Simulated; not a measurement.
Gas-phase electronic energies from the program, PBE0-D4/def2-TZVP geometries. CCSD(T)/CBS adds triple-zeta CCSD(T) − MP2 to the extrapolated MP2 energy (def2 sets, frozen cores). This one scheme is used for every species. Functionals use def2-TZVPP. For Ga outer-core shells are correlated without core-valence functions, which leaves a few kJ/mol of doubt a bond. Scalar relativity is left out up to krypton. Each species was taken in one conformer, which may not be the lowest.

Reaction (formal exchange of groups at the Si–Si bond): `O=C[SiH2][SiH2]F` + `[NH2][GaH2]` → `[NH2][GaH][SiH2]C=O` + `F[SiH3]`

(1) Is it downhill or uphill in electronic energy at CCSD(T)/CBS, and by how much? (An estimate is asked.)

(2) What do these levels give: r2SCAN-D4, HF/def2-TZVPP, CCSD/def2-TZVPP, HF/def2-QZVPP, SCS-MP2/def2-QZVPP, HF/CBS(def2)? (Estimate.)

Largest T1 diagnostic among the species: 0.016.

Answers

(1) Computed: Downhill: ΔE = -0.31 eV.

(2) Computed: r2SCAN-D4 -0.31, HF/def2-TZVPP -0.26, CCSD/def2-TZVPP -0.29, HF/def2-QZVPP -0.26, SCS-MP2/def2-QZVPP -0.32, HF/CBS(def2) -0.26 eV.

In def2-TZVPP, CCSD(T) changes the Hartree–Fock value by −0.04 eV (the triples alone add −0.01 eV) and MP2 changes it by −0.07 eV.

Wall-clock times of runs on species here (5 to 11 atoms): PBE0-D4/def2-TZVPP single point (4 runs), 0.45 to 3.8 s each; CCSD(T)/def2-TZVPP single point (4 runs), 1.4 s to 5.2 min each. They ran on 2 to 4 threads of various AMD EPYC and Arm Neoverse processors (where recorded). Some hosts were shared, so the times are rough. The program was a development build.
